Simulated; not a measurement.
ClH$_{4}$OSi$_{2}$ (`[SiH3]O[SiH]Cl`) radical. Charge 0, multiplicity 2.

```xyz
8

Si   -0.9139   -0.8972   -0.3949
O     0.0763   -0.0872    0.6436
Si    0.8546    1.3135    0.9116
Cl    1.5708    2.0717   -0.8681
H    -0.1531   -1.2918   -1.6052
H    -1.4078   -2.1015    0.3129
H    -2.0565   -0.0318   -0.7823
H     2.0296    1.0244    1.7824
```

What are the harmonic wavenumbers in cm⁻¹ at PBE0-D4/def2-TZVP (finite differences of forces, unscaled)? (Best estimate.)

Computed: 34, 52, 87, 264, 521, 615, 687, 723, 727, 776, 953, 954, 972, 1112, 2167, 2233, 2243, 2252.

Is this a minimum?

Yes, all 18 modes are real.

Give the ideal-gas thermochemistry at 298.15 K and 1 bar (rigid rotor, harmonic oscillator; point group C1, symmetry number 1).

Zero-point energy 103.9 kJ/mol; H(298) − E = 123.9 kJ/mol; entropy 363.8 J/(mol·K), of which translation 167.7, rotation 114.1, vibration 76.2, electronic 5.8; G(298) − E = 15.5 kJ/mol. Modes under 100 cm⁻¹ are hindered rotations or soft bends, so the harmonic entropy is rough.

And at 400, 500, 600, 800 and 1000 K?


| T (K) | H − E (kJ/mol) | S (J/mol/K) | G − E (kJ/mol) |
| --- | --- | --- | --- |
| 400 | 134.4 | 393.8 | -23.1 |
| 500 | 146.1 | 419.8 | -63.8 |
| 600 | 158.8 | 443.0 | -107.0 |
| 800 | 186.7 | 483.1 | -199.7 |
| 1000 | 217.0 | 516.8 | -299.8 |

Wall-clock times of runs on this molecule (8 atoms): PBE0-D4/def2-TZVP vibrational analysis, 55 s; PBE0-D4/def2-TZVP relaxation, 64 s. They ran on 4 threads of Intel Xeon Platinum 8581C. The hosts were shared with other jobs. The program was a development build.
